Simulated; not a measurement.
The bismuth ion Bi+, 82 electrons, occupied as [Hg] 6p2. Method: Dirac Kohn-Sham, XLYP, spin-unpolarised, spherical densities, point nucleus; open shells are shared between the two j in proportion to 2j + 1; computed with a radial shooting solver on a logarithmic mesh with Libxc functionals.

Normalised radial functions P(r) = r R(r) (large component), r in bohr:

r,5d3/2,6s1/2
0.002804,0.0003,0.0691
0.003801,0.0007,0.0789
0.005192,0.0014,0.0861
0.007037,0.0029,0.0870
0.009537,0.0060,0.0772
0.01303,0.0127,0.0511
0.01766,0.0259,0.0066
0.02412,0.0520,-0.0545
0.03269,0.0972,-0.1119
0.04431,0.1684,-0.1337
0.06053,0.2641,-0.0800
0.08204,0.3459,0.0489
0.1112,0.3424,0.1740
0.1519,0.1611,0.1508
0.2059,-0.1826,-0.0656
0.2812,-0.4927,-0.2646
0.3811,-0.4406,-0.1360
0.5166,0.0502,0.2418
0.7057,0.6936,0.4017
0.9564,1.0203,0.0530
1.307,0.8975,-0.5165
1.771,0.5485,-0.7988
2.4,0.2372,-0.6788
3.279,0.0663,-0.3615
4.443,0.0115,-0.1219
6.022,0.0010,-0.0233
8.227,0.0000,-0.0019

5d3/2: eigenvalue -36.673 eV, 2 radial nodes at r = 0.177, 0.504 bohr, <r> = 1.21 bohr, 90 % of the charge inside 1.82 bohr. 6s1/2: eigenvalue -21.965 eV, 5 radial nodes at r = 0.0183, 0.0741, 0.191, 0.428, 0.985 bohr, <r> = 2.13 bohr, 90 % of the charge inside 3.09 bohr.

The run behind this took 0.27 s on one thread (processor not recorded).
